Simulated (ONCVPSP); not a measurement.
Transferability test, ONCV potential for californium

| Quantity | Value |
| --- | --- |
| Element | californium |
| Generator | ONCVPSP 4.0.1 |
| Type | optimised norm-conserving Vanderbilt (ONCV) |
| Functional | PBE |
| Relativity | scalar-relativistic |
| Frozen core | [Xe] 4f14 |
| Valence charge | 30 |
| Reference configuration | 5d10 5f10 6s2 6p6 6d0.5 7s1.5 |
| Partial waves | 6s+7s: rc 2.35 bohr, ncon 3, nbas 6, qcut 5.3 1/bohr, 2 projectors; 6p: rc 1.90 bohr, ncon 3, nbas 7, qcut 4.9 1/bohr, 2 projectors, debl 1.2 Ha; 5d+6d: rc 1.40 bohr, ncon 3, nbas 8, qcut 10.7 1/bohr, 2 projectors; 5f: rc 1.00 bohr, ncon 3, nbas 8, qcut 12.7 1/bohr, 2 projectors, debl 1.9 Ha |
| Local potential | polynomial inside 0.80 bohr (lpopt 5, dvloc0 6 Ha) |
| Core correction | Teter function, fcfact 1.5, rcfact 1.25 |

Energies are relative to the spin-unpolarised reference configuration 5d10 5f10 6s2 6p6 6d0.5 7s1.5; without spin polarisation the order of configurations can differ from experiment. Not all tests gave a result: 1 of 4 tests not solved or not reliable.

```json
{"valence configuration": "5d10 5f10 6s2 6p6 6d0 7s2", "charge": "0", "ΔE all-electron (eV)": "-1.604", "error AE − PS (meV)": "+1.8"}
{"valence configuration": "5d10 5f10 6s2 6p6 6d0 7s1", "charge": "+1", "ΔE all-electron (eV)": "4.990", "error AE − PS (meV)": "-2.6"}
{"valence configuration": "5d10 5f11 6s2 6p6 6d0 7s0", "charge": "+1", "ΔE all-electron (eV)": "5.347", "error AE − PS (meV)": "-31"}
```

Note: ghosts flagged at negative energy: s at -507.0 eV, p at -248.6 eV; GHOST(+) flagged for s at 72.4 eV. A true bound ghost makes a file unfit for plane-wave use.

Run time: the ONCVPSP run behind this took 5.2 s on one thread (processor not recorded).
